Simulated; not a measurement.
Reactions of CH4Cl2O2Si, SMILES `CO[Si](O)(Cl)Cl`.

Computed with an electronic-structure code on PBE0-D4/def2-TZVP structures; ΔE is electronic, products minus reactants. CCSD(T)/CBS is the MP2 limit (def2-TZVPP, def2-QZVPP) plus CCSD(T) − MP2 in def2-TZVPP, frozen cores. This one scheme is used for every species. Functionals use def2-TZVPP. For Se outer-core shells are correlated without core-valence functions, which leaves a few kJ/mol of doubt a bond. Scalar relativity is left out up to krypton. Each species was taken in one conformer, which may not be the lowest.

| reaction | ωB97X-V (kJ/mol) | B2PLYP (kJ/mol) | CCSD/CBS(def2) (kJ/mol) |
| --- | --- | --- | --- |
| `CO[Si](O)(Cl)Cl` + `CCCS` → `CO[Si](S)(Cl)Cl` + `CCCO` | 86 | 90 | 92 |
| `CO[Si](O)(Cl)Cl` + `C[SiH](N)[SeH]` → `CO[Si](Cl)(Cl)[SeH]` + `C[SiH](N)O` | 15 | 14 | 15 |
| `CO[Si](O)(Cl)Cl` + `C=CB(Cl)Cl` → `C=C[Si](O)(Cl)OC` + `ClB(Cl)Cl` | 42 | 43 | 45 |
| `CO[Si](O)(Cl)Cl` + `O[SiH](F)[SiH2]Cl` → `CO[SiH](O)Cl` + `O[SiH](F)[SiH](Cl)Cl` | 4 | 1 | 3 |
| `CO[Si](O)(Cl)Cl` + `O=C[SiH](O)Cl` → `O[SiH](Cl)[Si](O)(Cl)Cl` + `COC=O` | 50 | 57 | 66 |
| `CO[Si](O)(Cl)Cl` + `CC[SiH2]O` → `O[SiH2][Si](O)(Cl)Cl` + `CCOC` | 176 | 181 | 187 |
| `CO[Si](O)(Cl)Cl` + `FB(F)[SiH3]` → `CO[Si](F)(Cl)Cl` + `OB(F)[SiH3]` | -21 | -22 | -22 |

Question: Give the CCSD(T)/CBS values in the same order. (Best estimate.)

Answer: The calculation gave: 91, 13, 43, 3, 62, 185, -22 kJ/mol.

Largest T1 diagnostic: 0.015, for `COC=O`.

Wall-clock times of runs on species here (4 to 14 atoms): PBE0-D4/def2-TZVPP single point (22 runs), 1.3 to 5.5 s each on 2 to 4 threads, plus one NVIDIA H100 GPU for 6 of the runs; PBE0-D4/def2-TZVP vibrational analysis (12 runs), 16 s to 5.2 min each on 2 to 4 threads. They ran on various AMD EPYC, Arm Neoverse and Intel Xeon processors (where recorded). Some hosts and some GPUs were shared, and the program was a development build.
